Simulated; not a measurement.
Isomers of CH3BrClFSi, relaxed with PBE0-D4/def2-TZVP; electronic energies, one conformer each and not always the lowest. Functionals use def2-TZVPP; CBS adds triple-zeta CCSD(T) − MP2 to the MP2 limit of def2-TZVPP and def2-QZVPP.

Outer-core shells of Br are correlated without core-valence functions. Scalar relativity is left out up to krypton. Spin–orbit coupling is left out.

Question: Order them by energy at frozen-core CCSD(T)/CBS, lowest first. (Estimate.)
A. `FC([SiH3])(Cl)Br`
B. `C[Si](F)(Cl)Br`
C. `F[SiH2]C(Cl)Br`

Answer: B (0.0 kJ/mol), C (352.0 kJ/mol), A (580.1 kJ/mol).

Question: How do B3LYP, r2SCAN-D4, MP2/CBS(def2), PBE0-D4 place them (kJ/mol, against `C[Si](F)(Cl)Br`)? (Best estimate.)

Answer: Computed: 
```tsv
isomer	B3LYP	r2SCAN-D4	MP2/CBS(def2)	PBE0-D4
`FC([SiH3])(Cl)Br`	563.6	573.4	599.0	567.5
`F[SiH2]C(Cl)Br`	346.5	360.7	361.0	354.7
```

B3LYP here is the variant with VWN-RPA as its local correlation; programs differ in this.

Wall times of runs on species here (8 atoms): PBE0-D4/def2-TZVPP single point (3 runs), 3.9 to 4.3 s each; CCSD(T)/def2-TZVPP single point (3 runs), 3.4 to 3.8 min each. They ran on 4 threads of Arm Neoverse V1 (where recorded). Some hosts were shared, and the program was a development build.
